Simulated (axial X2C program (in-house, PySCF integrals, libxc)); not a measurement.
## Lr: configurations by level of theory

Computed with an in-house all-electron X2C program for linear molecules (integrals from PySCF), basis dyall-cv3z (cores contracted in-house), spin-free (one-electron X2C) and two-component (2c, atomic mean-field Coulomb and Gaunt terms). Energies in eV from the lowest row of each column (rows without correlated energies are left out; n/a marks j-coupled starts, which PBE0 does not hold); electrons by l are Mulliken totals of the Hartree–Fock solution, and PBE0 can relax to another configuration under the same block occupation. Coupled cluster uses truncated natural virtuals with an MP2 remainder. Frozen shells in the correlated columns: 5 s, 4 p, 3 d, 1 f.

The low spin-free determinants:

| electrons by l | M_S, M_L | HF | MP2 | CCSD(T) | PBE0 |
| --- | --- | --- | --- | --- | --- |
| s14 p30 d31 f28 | 1/2, 1 | 0.09 | 0.00 | 0.00 | 0.06 |
| s14 p30 d31 f28 | 1/2, 0 | 0.04 | 0.00 | 0.00 | 0.00 |
| s14 p30 d31 f28 | 1/2, 2 | 0.03 | 0.01 | 0.00 | 0.10 |
| s14 p31 d30 f28 | 1/2, 1 | 0.00 | 0.30 | 0.17 | 0.52 |

And the two-component ones:

| electrons by l | 2M_J | HF | MP2 | CCSD(T) | PBE0 |
| --- | --- | --- | --- | --- | --- |
| s13.9 p31 d30.1 f28 | 1 | 0.00 | 0.05 | 0.00 | n/a |
| s14 p30 d31 f28 | 1 | 0.84 | 0.00 | 0.22 | 0.02 |
| s14 p30 d31 f28 | 3 | 0.77 | 0.01 | 0.24 | 0.00 |

Tabulated ground level (NIST Atomic Spectra Database, from theory): J = 1/2; in such heavy atoms levels mix terms and configurations.

Spin-free rows of one term, and 2c rows of one J level, should be degenerate; broken spherical symmetry, the missing current term of PBE0 and determinants that mix terms or J levels spread them. The search is wide but not exhaustive and can miss a configuration; gaps between s and d configurations can be off by some tenths of an eV with this basis and core.

The run took 6.2 min on 1 thread of AMD EPYC 7R43 64-Core Processor (Zen 3), with other jobs on the host.
